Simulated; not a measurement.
All-electron atom: Kr II in [Ar] 3d9 4s2 4p5 5p1 (not the ground configuration).

Calculated with a radial shooting solver on a logarithmic mesh with Libxc functionals: Dirac Kohn-Sham, SOGGA, spin-unpolarised, spherical densities, finite nucleus; open shells are shared between the two j in proportion to 2j + 1; Fermi nuclear charge, rms radius 4.1884 fm.

Energy parts (hartree):
total: -2784.24054
kinetic: 2859.40324
electron-nucleus: -6691.92425
Hartree: 1141.37841
exchange-correlation: -93.09794

Orbitals (lengths in bohr, moments of r in powers of bohr; r(max) is where P^2 peaks):
orbital,occ.,eigenvalue (hartree),r(max),small-component weight
1s1/2,2,-521.0874,0.02709,1.71e-02
2s1/2,2,-69.84639,0.1544,3.39e-03
2p1/2,2,-63.26739,0.1212,3.39e-03
2p3/2,4,-61.29200,0.1245,3.30e-03
3s1/2,2,-10.91273,0.4655,8.46e-04
3p1/2,2,-8.58808,0.4551,7.96e-04
3p3/2,4,-8.28981,0.4637,7.74e-04
3d3/2,3.6,-4.24254,0.4043,6.62e-04
3d5/2,5.4,-4.19219,0.4068,6.55e-04
4s1/2,2,-1.58572,1.280,1.57e-04
4p1/2,1.66667,-1.02550,1.413,1.23e-04
4p3/2,3.33333,-0.99251,1.438,1.20e-04
5p1/2,0.333333,-0.21415,4.569,1.57e-05
5p3/2,0.666667,-0.21096,4.629,1.54e-05

The highest occupied level is 5p3/2 at -5.741 eV. Summed over all electrons, <r^2> = 55.71 bohr^2, which gives a Langevin (diamagnetic) susceptibility term of -44.1 x 10^-6 cm^3/mol.

The calculation behind this took 0.12 s of wall time on one thread (processor not recorded).
